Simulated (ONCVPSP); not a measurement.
## PBE ONCV dataset for praseodymium (Pr), fully relativistic all-electron reference.

Input for ONCVPSP 4.0.1:

```
# ATOM AND REFERENCE CONFIGURATION
# atsym  z   nc   nv     iexc    psfile
  Pr 59.00   10    4        4      upf
#
#   n    l    f
    1    0    2.00
    2    0    2.00
    2    1    6.00
    3    0    2.00
    3    1    6.00
    3    2   10.00
    4    0    2.00
    4    1    6.00
    4    2   10.00
    5    0    2.00
    4    3    3.00
    5    1    6.00
    6    0    1.00
    6    1    1.00
#
# PSEUDOPOTENTIAL AND OPTIMIZATION
# lmax
    3
#
#   l,   rc,      ep,       ncon, nbas, qcut
    0    4.00    0.00    5   10    1.80
    1    3.40    0.00    4    7    3.50
    2    4.05    0.09    3    8    2.80
    3    1.85    0.00    4    9    8.20
#
# LOCAL POTENTIAL
# lloc, lpopt,  rc(5),   dvloc0
    4    5    1.50    1.00
#
# VANDERBILT-KLEINMAN-BYLANDER PROJECTORs
# l, nproj, debl
    0    2    2.70
    1    3    1.80
    2    2    3.30
    3    2    3.20
#
# MODEL CORE CHARGE
# icmod, fcfact, rcfact
    0    0.00    0.00
#
# LOG DERIVATIVE ANALYSIS
# epsh1, epsh2, depsh
   -2.00    5.00    0.02
#
# OUTPUT GRID
# rlmax, drl
    6.00    0.01
#
# TEST CONFIGURATIONS
# ncnf
    4
# nvcnf
#   n    l    f
    4
    4    3    3.00
    5    1    6.00
    6    0    2.00
    6    1    0.00
#
    4
    4    3    3.00
    5    1    6.00
    6    0    1.00
    6    1    0.00
#
    4
    4    3    3.00
    5    1    6.00
    6    0    0.00
    6    1    0.00
#
    4
    4    3    2.00
    5    1    6.00
    6    0    2.00
    6    1    0.00
#
```

Command:

```bash
oncvpspr.x < Pr.dat > Pr.out
```

Output (shortened: citation, most of the input echo, consistency checks and plot data are left out):

```
ONCVPSP  (Optimized Norm-Conservinng Vanderbilt PSeudopotential)
relativistic version 4.0.1

#   n    l    f        energy (Ha)
    1    0    2.00    -1.5354218D+03
    2    0    2.00    -2.4693678D+02
    2    1    6.00    -2.1564681D+02    -2.3336921D+02
    3    0    2.00    -5.3306386D+01
    3    1    6.00    -4.4028211D+01    -4.7539521D+01
    3    2   10.00    -3.3215973D+01    -3.3972713D+01
    4    0    2.00    -1.0628700D+01
    4    1    6.00    -7.7156606D+00    -8.4711609D+00
    4    2   10.00    -4.0428107D+00    -4.1753379D+00
    5    0    2.00    -1.4754771D+00
    4    3    3.00    -8.1749624D-02    -9.4303660D-02
    5    1    6.00    -8.0064002D-01    -9.0310915D-01
    6    0    1.00    -1.5051988D-01
    6    1    1.00    -6.3311604D-02    -6.9815538D-02

Reference configufation results
  iterations    30
  all-electron total energy (Ha)   -9.24252840D+03

Begin loop to  construct optimized pseudo wave functions
and semi-local pseudopoentials for all angular momenta

   Wellstate for l =  0  n = 10 kap= -1
     eigenvalue =   2.5495
     asymptotic potential =   3.0495
     half-point radius =  6.8938

Calculating optimized projector #   1

 for l=   0

    Fraction of norm inside rc  0.431059
    Optimizing pswf for qcut=   1.80 a_B^-1,  ecut=   1.62 Ha
    Residual kinetic energy error=  3.90D-04 Ha

    Energy error per electron        Cutoff
         Ha          eV             Ha
         0.01000     0.27211        0.70
         0.00100     0.02721        1.45
         0.00010     0.00272        4.13
         0.00001     0.00027       16.13

Calculating optimized projector #   2

 for l=   0

    Fraction of norm inside rc  0.180277
    Optimizing pswf for qcut=   1.80 a_B^-1,  ecut=   1.62 Ha
    Residual kinetic energy error=  4.86D-01 Ha

    Energy error per electron        Cutoff
         Ha          eV             Ha
         0.01000     0.27211       13.31
         0.00100     0.02721       22.10
         0.00010     0.00272       24.78
         0.00001     0.00027       27.64

   Wellstate for l =  1  n =  8 kap= -2
     eigenvalue =   1.7367
     asymptotic potential =   2.2367
     half-point radius =  5.5598

Calculating optimized projector #   1

 for l=   1

    Fraction of norm inside rc  0.980946
    Optimizing pswf for qcut=   3.49 a_B^-1,  ecut=   6.11 Ha
    Residual kinetic energy error=  2.50D-05 Ha

    Energy error per electron        Cutoff
         Ha          eV             Ha
         0.01000     0.27211        3.63
         0.00100     0.02721        4.70
         0.00010     0.00272        5.56
         0.00001     0.00027        8.77

Calculating optimized projector #   2

 for l=   1

    Fraction of norm inside rc  0.075262
    Optimizing pswf for qcut=   3.49 a_B^-1,  ecut=   6.11 Ha
    Residual kinetic energy error=  3.95D-06 Ha

    Energy error per electron        Cutoff
         Ha          eV             Ha
         0.01000     0.27211        2.47
         0.00100     0.02721        3.86
         0.00010     0.00272        4.89
         0.00001     0.00027        5.74

Calculating optimized projector #   3

 for l=   1

    Fraction of norm inside rc  0.207391
    Optimizing pswf for qcut=   3.49 a_B^-1,  ecut=   6.11 Ha
    Residual kinetic energy error=  5.42D-04 Ha

    Energy error per electron        Cutoff
         Ha          eV             Ha
         0.01000     0.27211        4.29
         0.00100     0.02721        5.67
         0.00010     0.00272        8.62
         0.00001     0.00027       13.42

   Wellstate for l =  1  n =  8 kap=  1
     eigenvalue =   1.7302

Calculating optimized projector #   1

 for l=   1

    Fraction of norm inside rc  0.987556
    Optimizing pswf for qcut=   3.49 a_B^-1,  ecut=   6.11 Ha
    Residual kinetic energy error=  4.35D-05 Ha

    Energy error per electron        Cutoff
         Ha          eV             Ha
         0.01000     0.27211        3.82
         0.00100     0.02721        4.87
         0.00010     0.00272        5.76
         0.00001     0.00027       10.91

Calculating optimized projector #   2

 for l=   1

    Fraction of norm inside rc  0.094551
    Optimizing pswf for qcut=   3.49 a_B^-1,  ecut=   6.11 Ha
    Residual kinetic energy error=  1.21D-05 Ha

    Energy error per electron        Cutoff
         Ha          eV             Ha
         0.01000     0.27211        2.78
         0.00100     0.02721        4.21
         0.00010     0.00272        5.21
         0.00001     0.00027        6.38

Calculating optimized projector #   3

 for l=   1

    Fraction of norm inside rc  0.211871
    Optimizing pswf for qcut=   3.49 a_B^-1,  ecut=   6.11 Ha
    Residual kinetic energy error=  1.26D-03 Ha

    Energy error per electron        Cutoff
         Ha          eV             Ha
         0.01000     0.27211        4.66
         0.00100     0.02721        6.36
         0.00010     0.00272        9.79
         0.00001     0.00027       14.44

WARNING wellstate: localized bound state found for n= 5 l= 2
WARNING this state with energy -0.10408947
WARNING will be used for the first projector

   Wellstate for l =  2  n = 10 kap= -3
     eigenvalue =   3.1959
     asymptotic potential =   3.6959
     half-point radius =  6.8394

Calculating optimized projector #   1

 for l=   2

    Fraction of norm inside rc  0.767994
    Optimizing pswf for qcut=   2.80 a_B^-1,  ecut=   3.91 Ha
    Residual kinetic energy error=  1.50D-04 Ha

    Energy error per electron        Cutoff
         Ha          eV             Ha
         0.01000     0.27211        2.54
         0.00100     0.02721        3.48
         0.00010     0.00272        4.50
         0.00001     0.00027       17.53

Calculating optimized projector #   2

 for l=   2

    Fraction of norm inside rc  0.207726
    Optimizing pswf for qcut=   2.80 a_B^-1,  ecut=   3.91 Ha
    Residual kinetic energy error=  5.72D-02 Ha

    Energy error per electron        Cutoff
         Ha          eV             Ha
         0.01000     0.27211        6.81
         0.00100     0.02721       16.02
         0.00010     0.00272       22.33
         0.00001     0.00027       39.83

   Wellstate for l =  2  n =  5 kap=  2
     eigenvalue =   0.0900

   Wellstate for l =  2  n = 10 kap=  2
     eigenvalue =   3.1894

Calculating optimized projector #   1

 for l=   2

    Fraction of norm inside rc  0.787029
    Optimizing pswf for qcut=   2.80 a_B^-1,  ecut=   3.91 Ha
    Residual kinetic energy error=  1.69D-04 Ha

    Energy error per electron        Cutoff
         Ha          eV             Ha
         0.01000     0.27211        2.58
         0.00100     0.02721        3.53
         0.00010     0.00272        4.91
         0.00001     0.00027       18.09

Calculating optimized projector #   2

 for l=   2

    Fraction of norm inside rc  0.208599
    Optimizing pswf for qcut=   2.80 a_B^-1,  ecut=   3.91 Ha
    Residual kinetic energy error=  5.66D-02 Ha

    Energy error per electron        Cutoff
         Ha          eV             Ha
         0.01000     0.27211        6.87
         0.00100     0.02721       16.29
         0.00010     0.00272       22.94
         0.00001     0.00027       41.09

   Wellstate for l =  3  n =  6 kap= -4
     eigenvalue =   3.1183
     asymptotic potential =   3.6183
     half-point radius =  2.9984

Calculating optimized projector #   1

 for l=   3

    Fraction of norm inside rc  0.851517
    Optimizing pswf for qcut=   8.20 a_B^-1,  ecut=  33.59 Ha
    Residual kinetic energy error=  3.12D-04 Ha

    Energy error per electron        Cutoff
         Ha          eV             Ha
         0.01000     0.27211       27.65
         0.00100     0.02721       31.43
         0.00010     0.00272       76.48

Calculating optimized projector #   2

 for l=   3

    Fraction of norm inside rc  0.281399
    Optimizing pswf for qcut=   8.20 a_B^-1,  ecut=  33.59 Ha
    Residual kinetic energy error=  6.79D-03 Ha

    Energy error per electron        Cutoff
         Ha          eV             Ha
         0.01000     0.27211       32.81
         0.00100     0.02721       88.24
         0.00010     0.00272      127.32
         0.00001     0.00027      160.84

   Wellstate for l =  3  n =  6 kap=  3
     eigenvalue =   3.1057

Calculating optimized projector #   1

 for l=   3

    Fraction of norm inside rc  0.859776
    Optimizing pswf for qcut=   8.20 a_B^-1,  ecut=  33.59 Ha
    Residual kinetic energy error=  3.05D-04 Ha

    Energy error per electron        Cutoff
         Ha          eV             Ha
         0.01000     0.27211       27.71
         0.00100     0.02721       31.46
         0.00010     0.00272       71.81

Calculating optimized projector #   2

 for l=   3

    Fraction of norm inside rc  0.282847
    Optimizing pswf for qcut=   8.20 a_B^-1,  ecut=  33.59 Ha
    Residual kinetic energy error=  6.92D-03 Ha

    Energy error per electron        Cutoff
         Ha          eV             Ha
         0.01000     0.27211       32.87
         0.00100     0.02721       88.78
         0.00010     0.00272      127.47
         0.00001     0.00027      161.13

Construct Vanderbilt / Kleinmman-Bylander projectors

B matrix Hermiticity error, ll=  0  kap= -1
   1   2   -4.7660D-05

  Orthonormal projector coefficients  7.3281E+00  9.8737E-01

B matrix Hermiticity error, ll=  1  kap= -2
   1   2    2.7880D-05
   1   3    1.8066D-04
   2   3   -4.1844D-05

  Orthonormal projector coefficients  5.7181E+00  1.5583E+00  5.2246E-01

B matrix Hermiticity error, ll=  1  kap=  1
   1   2    3.4450D-05
   1   3    1.9988D-04
   2   3   -4.4143D-05

  Orthonormal projector coefficients  5.1792E+00  1.1832E+00 -3.0773E-02

B matrix Hermiticity error, ll=  2  kap= -3
   1   2    1.1847D-04

  Orthonormal projector coefficients  5.2168E+00  1.8845E+00

B matrix Hermiticity error, ll=  2  kap=  2
   1   2    1.2218D-04

  Orthonormal projector coefficients  6.1999E+00  1.9875E+00

B matrix Hermiticity error, ll=  3  kap= -4
   1   2   -4.1730D-04

  Orthonormal projector coefficients -8.5282E+00 -3.3790E+00

B matrix Hermiticity error, ll=  3  kap=  3
   1   2   -4.2485D-04

  Orthonormal projector coefficients -8.5612E+00 -3.4083E+00

 Orthonormal scalar projector coefficients, l =  1
  5.4445E+00  1.2825E+00  5.7027E-01  1.9552E-02 -7.0801E-03  1.7419E-05

 Orthonormal spin-orbit projector coefficients, l =  1
  1.4892E+00 -7.3741E-01  1.4822E-01  6.6446E-02  1.2294E-02 -5.7775E-04

 Orthonormal scalar projector coefficients, l =  2
  5.6008E+00  1.9345E+00  3.1987E-04  3.1725E-05

 Orthonormal spin-orbit projector coefficients, l =  2
 -4.4917E-01  2.2904E-02 -8.7486E-03  5.4296E-04

 Orthonormal scalar projector coefficients, l =  3
 -8.5423E+00 -3.3916E+00 -4.6434E-07 -1.1948E-07

 Orthonormal spin-orbit projector coefficients, l =  3
  1.0675E-02  7.2255E-03 -6.2400E-05 -3.7106E-05

Pseudoatom total energy  -31.179519

Diagnostic tests using Vanderbilt-Kleinman-Bylander pseudopotentials
  relativistic with J = L +/- 1/2 projectors

   l  kap   rcore       rmatch      e in        delta e    norm test   slope test

   0  -1   4.0004411   4.1219032  -0.1505199  -0.0000001   1.0000061   1.0000115
   0  -1   4.0004411   4.1219032   2.5494801   0.0000040   1.0003962   1.0003962

   1  -2   3.4037872   3.5071336  -0.8006400   0.0000178   0.9998364   0.9998475
   1   1   3.4037872   3.5071336  -0.9031092   0.0000001   1.0000961   1.0000900
   1  -2   3.4037872   3.5071336  -0.0633116   0.0000005   1.0000188   1.0000072
   1   1   3.4037872   3.5071336  -0.0698155   0.0000006   1.0000102   1.0000088
   1  -2   3.4037872   3.5071336   1.7366884   0.0000351   1.0005761   1.0005761
   1   1   3.4037872   3.5071336   1.7071607   0.0000085   1.0001689   1.0001689

   2  -3   4.0728820   4.1965435  -0.1040895  -0.0000339   0.9998662   0.9995464
   2   2   4.0728820   4.1965435  -0.1105770  -0.0000352   0.9998555   0.9995491
run_diag_r: lschvkbbe ERROR   2   2  -3  60  3.19591054E+00  3.37376418E+00
   2  -3   4.0728820   4.1965435   3.1959105   0.1778536   0.0758259   1.1399236
run_diag_r: lschvkbbe ERROR   2   2   2  60  3.19006202E+00  3.36268057E+00
   2   2   4.0728820   4.1965435   3.1900620   0.1726186   0.1800623   1.1356380

   3  -4   1.8602288   1.9167093  -0.0817496  -0.0000014   1.0001482   1.0001656
   3   3   1.8602288   1.9167093  -0.0943037   0.0000038   1.0001653   1.0001275
   3  -4   1.8602288   1.9167093   3.1182504   0.0000425   1.0001312   1.0001312
   3   3   1.8602288   1.9167093   3.1135952   0.0000448   1.0001330   1.0001330

Diagnostic tests using Vanderbilt-Kleinman-Bylander pseudopotentials
  relativistic with scalar and spin-orbit non-local projectors

   l  kap   rcore       rmatch      e in        delta e    norm test   slope test

   0  -1   4.0004411   4.1219032  -0.1505199  -0.0000001   1.0000061   1.0000115
   0  -1   4.0004411   4.1219032   2.5494801   0.0000040   1.0003962   1.0003962

   1  -2   3.4037872   3.5071336  -0.8006400   0.0000201   0.9998582   0.9998712
   1   1   3.4037872   3.5071336  -0.9031092  -0.0000033   1.0000503   1.0000417
   1  -2   3.4037872   3.5071336  -0.0633116   0.0000022   1.0000498   0.9999812
   1   1   3.4037872   3.5071336  -0.0698155  -0.0000047   0.9999364   1.0001008
   1  -2   3.4037872   3.5071336   1.7366884   0.0000351   1.0005750   1.0005750
   1   1   3.4037872   3.5071336   1.7071607   0.0000071   1.0001779   1.0001779

   2  -3   4.0728820   4.1965435  -0.1040895  -0.0002438   1.0001101   0.9977826
   2   2   4.0728820   4.1965435  -0.1105770  -0.0002513   1.0001201   0.9979471
run_diag_r: lschvkbbe ERROR   2   2  -3  60  3.19591054E+00  3.37376955E+00
   2  -3   4.0728820   4.1965435   3.1959105   0.1778590   0.0026044   0.0391550
run_diag_r: lschvkbbe ERROR   2   2   2  60  3.19006202E+00  3.36268526E+00
   2   2   4.0728820   4.1965435   3.1900620   0.1726232   0.1800553   1.1356521

   3  -4   1.8602288   1.9167093  -0.0817496  -0.0000013   1.0001483   1.0001658
   3   3   1.8602288   1.9167093  -0.0943037   0.0000039   1.0001653   1.0001278
   3  -4   1.8602288   1.9167093   3.1182504   0.0000427   1.0001312   1.0001312
   3   3   1.8602288   1.9167093   3.1135952   0.0000449   1.0001330   1.0001330

Ghost test for J = L + 1/2

 Testing for bound ghosts
   n   l    E NL Schr. Eq   E Basis Diag.   E Cutoff

       0                       -1.204984     27.86  WARNING - GHOST(-)
   1   0       -0.150520       -0.150244     27.86

   2   1       -0.800622       -0.800620     26.40
   3   1       -0.063311       -0.053315     26.40

   3   2       -0.104123       -0.103979     20.79

   4   3       -0.081751       -0.080350    142.73

 Testing for highly-localized positive-energy ghosts
       l    <radius>/rc     E Basis Diag.   E Cutoff

       0        0.994378        2.624412     27.86  WARNING - GHOST(+)

       1        0.928383        6.096701     26.40  WARNING - GHOST(+)

Ghost test for J = L - 1/2

 Testing for bound ghosts
   n   l    E NL Schr. Eq   E Basis Diag.   E Cutoff

       0                       -1.204984     27.86  WARNING - GHOST(-)
   1   0       -0.150520       -0.150244     27.86

   2   1       -0.903109       -0.903106     26.40
   3   1       -0.069815       -0.061665     26.40

   3   2       -0.110612       -0.110489     20.79

   4   3       -0.094300       -0.093097    142.73

 Testing for highly-localized positive-energy ghosts
       l    <radius>/rc     E Basis Diag.   E Cutoff

       0        0.994378        2.624412     27.86  WARNING - GHOST(+)

       2        0.963218        7.443593     20.79  WARNING - GHOST(+)

Test configuration 0

   n   l kap    f        eae           eps        diff
   1   0  -1  2.0000-1535.42177211
   2   0  -1  2.0000 -246.93678151
   2   1  -2  4.0000 -215.64680772
   2   1   1  2.0000 -233.36920586
   3   0  -1  2.0000  -53.30638595
   3   1  -2  4.0000  -44.02821078
   3   1   1  2.0000  -47.53952108
   3   2  -3  6.0000  -33.21597279
   3   2   2  4.0000  -33.97271318
   4   0  -1  2.0000  -10.62869998
   4   1  -2  4.0000   -7.71566055
   4   1   1  2.0000   -8.47116090
   4   2  -3  6.0000   -4.04281067
   4   2   2  4.0000   -4.17533795
   5   0  -1  2.0000   -1.47547710
   4   3  -4  1.7143   -0.08174962   -0.08175105   -1.43E-06
   4   3   3  1.2857   -0.09430366   -0.09429990    3.76E-06
   5   1  -2  4.0000   -0.80064002   -0.80062218    1.78E-05
   5   1   1  2.0000   -0.90310915   -0.90310902    1.32E-07
   6   0  -1  1.0000   -0.15051988   -0.15052001   -1.32E-07
   6   1  -2  0.6667   -0.06331160   -0.06331114    4.61E-07
   6   1   1  0.3333   -0.06981554   -0.06981496    5.77E-07

    Total energies and differences
      AE_ref= -9.24252840E+03  AE_tst= -9.24252840E+03  dif=  0.00E+00
      PS_ref= -3.11795186E+01  PS_tst= -3.11795186E+01  dif= -1.04E-10
      PSP excitation error=  1.04E-10

Test configuration 1

   n   l kap    f        eae           eps        diff
   1   0  -1  2.0000-1535.38020239
   2   0  -1  2.0000 -246.89571997
   2   1  -2  4.0000 -215.60570462
   2   1   1  2.0000 -233.32806888
   3   0  -1  2.0000  -53.26604067
   3   1  -2  4.0000  -43.98785975
   3   1   1  2.0000  -47.49914301
   3   2  -3  6.0000  -33.17554196
   3   2   2  4.0000  -33.93227101
   4   0  -1  2.0000  -10.58797188
   4   1  -2  4.0000   -7.67478824
   4   1   1  2.0000   -8.43037281
   4   2  -3  6.0000   -4.00174384
   4   2   2  4.0000   -4.13430106
   5   0  -1  2.0000   -1.43226151
   4   3  -4  1.7143   -0.04057029   -0.04385949   -3.29E-03
   4   3   3  1.2857   -0.05305402   -0.05637844   -3.32E-03
   5   1  -2  4.0000   -0.75797757   -0.76006895   -2.09E-03
   5   1   1  2.0000   -0.86019592   -0.86240409   -2.21E-03
   6   0  -1  2.0000   -0.12722324   -0.12717839    4.49E-05
   6   1  -2  0.0000   -0.04400663   -0.04400663    0.00E+00
   6   1   1  0.0000   -0.04996403   -0.04996403    0.00E+00

    Total energies and differences
      AE_ref= -9.24252840E+03  AE_tst= -9.24261205E+03  dif= -8.36E-02
      PS_ref= -3.11795186E+01  PS_tst= -3.12626144E+01  dif= -8.31E-02
      PSP excitation error= -5.50E-04

Test configuration 2

   n   l kap    f        eae           eps        diff
   1   0  -1  2.0000-1535.59375598
   2   0  -1  2.0000 -247.10813277
   2   1  -2  4.0000 -215.81825145
   2   1   1  2.0000 -233.54070062
   3   0  -1  2.0000  -53.47693700
   3   1  -2  4.0000  -44.19877189
   3   1   1  2.0000  -47.71011218
   3   2  -3  6.0000  -33.38660093
   3   2   2  4.0000  -34.14335393
   4   0  -1  2.0000  -10.79936575
   4   1  -2  4.0000   -7.88644076
   4   1   1  2.0000   -8.64187869
   4   2  -3  6.0000   -4.21373539
   4   2   2  4.0000   -4.34624196
   5   0  -1  2.0000   -1.64736335
   4   3  -4  1.7143   -0.25270211   -0.25392449   -1.22E-03
   4   3   3  1.2857   -0.26530984   -0.26655263   -1.24E-03
   5   1  -2  4.0000   -0.97257068   -0.97274510   -1.74E-04
   5   1   1  2.0000   -1.07505238   -1.07528325   -2.31E-04
   6   0  -1  1.0000   -0.29689265   -0.29664408    2.49E-04
   6   1  -2  0.0000   -0.18802636   -0.18802636    0.00E+00
   6   1   1  0.0000   -0.19806008   -0.19806008    0.00E+00

    Total energies and differences
      AE_ref= -9.24252840E+03  AE_tst= -9.24240103E+03  dif=  1.27E-01
      PS_ref= -3.11795186E+01  PS_tst= -3.10524437E+01  dif=  1.27E-01
      PSP excitation error=  2.97E-04

Test configuration 3

   n   l kap    f        eae           eps        diff
   1   0  -1  2.0000-1535.84754288
   2   0  -1  2.0000 -247.36016321
   2   1  -2  4.0000 -216.07043164
   2   1   1  2.0000 -233.79299439
   3   0  -1  2.0000  -53.72702508
   3   1  -2  4.0000  -44.44887396
   3   1   1  2.0000  -47.96029160
   3   2  -3  6.0000  -33.63688994
   3   2   2  4.0000  -34.39367401
   4   0  -1  2.0000  -11.04983014
   4   1  -2  4.0000   -8.13716207
   4   1   1  2.0000   -8.89245313
   4   2  -3  6.0000   -4.46476595
   4   2   2  4.0000   -4.59722466
   5   0  -1  2.0000   -1.90017497
   4   3  -4  1.7143   -0.50270548   -0.49966963    3.04E-03
   4   3   3  1.2857   -0.51546685   -0.51242021    3.05E-03
   5   1  -2  4.0000   -1.22283904   -1.22003359    2.81E-03
   5   1   1  2.0000   -1.32626133   -1.32335599    2.91E-03
   6   0  -1  0.0000   -0.48444769   -0.48444769    0.00E+00
   6   1  -2  0.0000   -0.34525158   -0.34525158    0.00E+00
   6   1   1  0.0000   -0.36062816   -0.36062816    0.00E+00

    Total energies and differences
      AE_ref= -9.24252840E+03  AE_tst= -9.24201057E+03  dif=  5.18E-01
      PS_ref= -3.11795186E+01  PS_tst= -3.06624676E+01  dif=  5.17E-01
      PSP excitation error=  7.85E-04

Test configuration 4

   n   l kap    f        eae           eps        diff
   1   0  -1  2.0000-1535.90068147
   2   0  -1  2.0000 -247.44044399
   2   1  -2  4.0000 -216.14749576
   2   1   1  2.0000 -233.86801628
   3   0  -1  2.0000  -53.84294020
   3   1  -2  4.0000  -44.56434786
   3   1   1  2.0000  -48.07457424
   3   2  -3  6.0000  -33.74912799
   3   2   2  4.0000  -34.50537739
   4   0  -1  2.0000  -11.14587133
   4   1  -2  4.0000   -8.22507786
   4   1   1  2.0000   -8.98496333
   4   2  -3  6.0000   -4.54119332
   4   2   2  4.0000   -4.67532921
   5   0  -1  2.0000   -1.84976540
   4   3  -4  1.1429   -0.52572633   -0.50364245    2.21E-02
   4   3   3  0.8571   -0.54025467   -0.51758018    2.27E-02
   5   1  -2  4.0000   -1.14186455   -1.15487964   -1.30E-02
   5   1   1  2.0000   -1.25422954   -1.26515266   -1.09E-02
   6   0  -1  2.0000   -0.35095928   -0.34630651    4.65E-03
   6   1  -2  0.0000   -0.22319456   -0.22319456    0.00E+00
   6   1   1  0.0000   -0.23612581   -0.23612581    0.00E+00

    Total energies and differences
      AE_ref= -9.24252840E+03  AE_tst= -9.24233639E+03  dif=  1.92E-01
      PS_ref= -3.11795186E+01  PS_tst= -3.09935416E+01  dif=  1.86E-01
      PSP excitation error=  6.04E-03
```

Note: ghosts flagged at negative energy: s at -32.8 eV; GHOST(+) flagged for s at 71.4 eV, p3/2 at 165.9 eV, d3/2 at 202.6 eV. A true bound ghost makes a file unfit for plane-wave use.

The run took about 9.1 s on one core of a shared server CPU.
